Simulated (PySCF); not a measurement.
A PySCF script (with the pyscf-properties extension) for the NMR shieldings of `InChI=1S/C4H14SeSi2/c1-3-7(2)5-4-6/h7H,3-4H2,1-2,6H3/t7-/m1/s1`, on a GFN2-xTB geometry:

```python
import basis_set_exchange as bse
import numpy as np
from pyscf import gto, dft
from pyscf.prop import nmr

atoms = """
C    -1.896992    1.486969   -0.569799
C    -1.637834    0.689813    0.704041
Si   -0.874362   -1.032251    0.365636
C    -2.049021   -2.146640   -0.622319
Se    1.037974   -0.824692   -0.889987
C     2.055739    0.245707    0.418657
Si    3.823545    0.587286   -0.205501
H    -2.257120    2.487656   -0.336561
H    -0.982831    1.582388   -1.154758
H    -2.644018    0.993209   -1.187108
H    -2.571536    0.568422    1.253854
H    -0.970174    1.257540    1.354634
H    -0.488208   -1.643266    1.649226
H    -2.988800   -2.279357   -0.097382
H    -2.261832   -1.721277   -1.598665
H    -1.608832   -3.126076   -0.779922
H     2.058352   -0.317989    1.350886
H     1.501284    1.170153    0.574266
H     3.744782    1.372800   -1.436474
H     4.495031    1.351142    0.851289
H     4.505934   -0.684595   -0.437185
"""
names = dict.fromkeys(["C", "Si", "Se", "H"], "pcSseg-1")
basis = {el: gto.basis.parse(bse.get_basis(n, elements=[el], fmt="nwchem")) for el, n in names.items()}
mol = gto.M(atom=atoms, basis=basis, charge=0, verbose=0)
mf = dft.RKS(mol, xc="PBE0")
mf.grids.level = 2
mf.grids.alignment = dft.numint.BLKSIZE   # the property module wants whole blocks of grid points
mf.conv_tol = 1e-9
mf.kernel()

calc = nmr.RKS(mf)   # GIAO
C = mf.mo_coeff
Co = C[:, mf.mo_occ > 0]
resp = mf.gen_response(singlet=True, hermi=2)
def vind(x):   # induced exchange potential for any number of trial vectors
    d = np.einsum("pi,xij,qj->xpq", C, 2 * x.reshape(-1, C.shape[1], Co.shape[1]), Co, optimize=True)
    return np.einsum("xpq,pi,qj->xij", resp(d - d.transpose(0, 2, 1)), C, Co, optimize=True).ravel()
mo1, _ = nmr.rhf.solve_mo1(calc, with_cphf=vind)
sigma = calc.kernel(mo1)
for i, s in enumerate(sigma):   # ppm
    print("%2d %-2s %9.2f" % (i, mol.atom_pure_symbol(i), np.trace(s) / 3))
```

Q: What does it print?

A: 
```
 0 C     178.91
 1 C     178.22
 2 Si    337.42
 3 C     191.93
 4 Se   2032.92
 5 C     183.34
 6 Si    417.16
 7 H      30.49
 8 H      30.16
 9 H      30.97
10 H      31.03
11 H      30.72
12 H      26.48
13 H      31.58
14 H      31.25
15 H      31.30
16 H      30.17
17 H      30.10
18 H      27.75
19 H      27.48
20 H      27.74
```

These numbers come from an equivalent density-fitted implementation of the same equations, which agrees with the script to about 0.01 ppm for H and up to a few tenths of a ppm for heavy atoms, so last digits may differ.

Relativistic effects, spin–orbit coupling among them, are left out; they matter for Se and for the light atoms bonded to it.

Size and cost of the density-fitted run: 227 basis functions, 110 s wall time on 1 thread of an Arm Neoverse N1, shared host; peak memory 1.1 GiB.
